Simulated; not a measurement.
The gradient vanishes at this geometry of C2H9NSi2.

```xyz
14

Si    -1.1366    -0.6991    -0.1685
N      0.3653     0.1870    -0.0654
C      1.5614    -0.3231     0.3505
Si     3.2137     0.1717    -0.0108
C     -2.5532     0.5046    -0.0694
H     -1.1160    -1.6601     0.9646
H     -1.2261    -1.4793    -1.4354
H      0.4146     1.1103    -0.4722
H      1.4635    -1.2927     0.8416
H      3.3782     1.6091    -0.3596
H      4.1746    -0.3302     0.9997
H     -2.5407     1.0551     0.8734
H     -3.5043    -0.0288    -0.1427
H     -2.5177     1.2248    -0.8910
```
Charge 0, spin multiplicity 1.

A frequency calculation with PBE0/def2-TZVP, restricted as run follows. What does it show?

Minimum. Harmonic wavenumbers (cm⁻¹): 52, 81, 126, 164, 243, 286, 294, 434, 495, 583, 591, 687 (the lowest ones). Another start of this set ends 27.9 kcal/mol lower at this level (CC[Si@H]1N[SiH2]1; C1).
